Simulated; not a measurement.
M(CO)(CN) with several metals: LDA (SPW92)/def2-TZVP single points on relaxed structures, gas phase. Core potentials for Ag, Au, no spin–orbit coupling. Binding counts from free atoms in the multiplicity of their measured ground term, without zero-point energy. Names give formal oxidation states. The structures are stationary points that may keep the symmetry of their start.

| species | atoms | state | geometry | HOMO (eV) | LUMO (eV) | gap (eV) | binding per atom (eV) | point group (within 0.1 Å) |
| --- | --- | --- | --- | --- | --- | --- | --- | --- |
| Cu(CO)(CN) (CuC2NO) | 5 | singlet | PBE0-D4/def2-SVP | -7.42 | -4.31 | 3.11 | 5.92 | C∞v |
| Au(CO)(CN) (AuC2NO) | 5 | singlet | PBE-D4/def2-SVP | -8.02 | -4.25 | 3.77 | 5.96 | C∞v |
| Ag(CO)(CN) (AgC2NO) | 5 | singlet | PBE0-D4/def2-SVP | -7.33 | -4.31 | 3.02 | 5.71 | C∞v |

The gap (eV) runs from 3.02 (Ag(CO)(CN)) to 3.77 (Au(CO)(CN)).

Run times: 9 of the runs behind this (inputs of 5 atoms) took 0.55 to 8.5 s of wall time each (median 1.6 s), on 2 to 4 threads of AMD EPYC 7B13 or AMD EPYC 9R45. The hosts were shared with other jobs. The program was a development build.
